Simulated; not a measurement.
Reactions of `CN([SiH3])P`.

Program: an electronic-structure code. Geometries: PBE0-D4/def2-TZVP. ΔE: electronic, gas phase. CBS: MP2 limit from def2 TZ/QZ plus the TZ coupled-cluster correction, frozen cores. This one scheme is used for every species. Functionals use def2-TZVPP. B3LYP here is the variant with VWN-RPA as its local correlation; programs differ in this. Each species was taken in one conformer, which may not be the lowest. Close contacts that the SMILES don't draw, and that count in the energies: H···Al 1.90 Å in `[OH][Al]1[CH2][CH]1[SiH3]`.

```
                                                                    reaction  MP2/CBS(def2) (eV)  B3LYP-D4 (eV)  HF/CBS(def2) (eV)  B2PLYP (eV)
                       `CN([SiH3])P` + `C[SiH2]O` → `C[SiH2]OP` + `CN[SiH3]`               -0.01          -0.10              -0.25        -0.10
                               `CN([SiH3])P` + `CSCS` → `CSCS[SiH3]` + `CNP`               -0.10          -0.08               0.02        -0.06
                           `CN([SiH3])P` + silanol → `[SiH3]OP` + `CN[SiH3]`                0.02          -0.07              -0.24        -0.09
                         `CN([SiH3])P` + `C[SiH3]` → `C[SiH2]P` + `CN[SiH3]`               -0.37          -0.36              -0.31        -0.38
`CN([SiH3])P` + `[OH][Al]1[CH2][CH2]1` → `[OH][Al]1[CH2][CH]1[SiH3]` + `CNP`                0.22           0.31               0.47         0.29
                     `CN([SiH3])P` + `C=C=C(C)F` → `CC(F)=C=C[SiH3]` + `CNP`                0.47           0.45               0.43         0.42
                             `CN([SiH3])P` + `N=CF` → `CC(=N)F` + `[SiH3]NP`               -0.71          -0.68              -0.80        -0.72
     `CN([SiH3])P` + `C#C[SiH2]C[SiH3]` → `[SiH3]C[SiH2]P` + `C#CN(C)[SiH3]`                0.48           0.34               0.52         0.40
```

(1) Give the CCSD(T)/CBS values in the same order. (An estimate is asked.)

Largest T1 diagnostic: 0.013, for `N=CF`.

Results:

(1) The calculation gave: -0.05, -0.08, -0.03, -0.39, 0.23, 0.46, -0.71, 0.46 eV.

Wall-clock times of runs on species here (5 to 13 atoms): PBE0-D4/def2-TZVPP single point (21 runs), 0.7 to 6 s each; B3LYP-D4/def2-TZVPP single point (21 runs), 0.9 to 9.5 s each; PBE0-D4/def2-TZVP relaxation (21 runs), 2.9 to 50 s each; CCSD(T)/def2-TZVPP single point (21 runs), 3.9 s to 7.3 min each; PBE0-D4/def2-TZVP vibrational analysis (17 runs), 18 s to 3.7 min each. They ran on 2 to 4 threads of various AMD EPYC, Arm Neoverse and Intel Xeon processors (where recorded). Some hosts were shared, and the program was a development build.
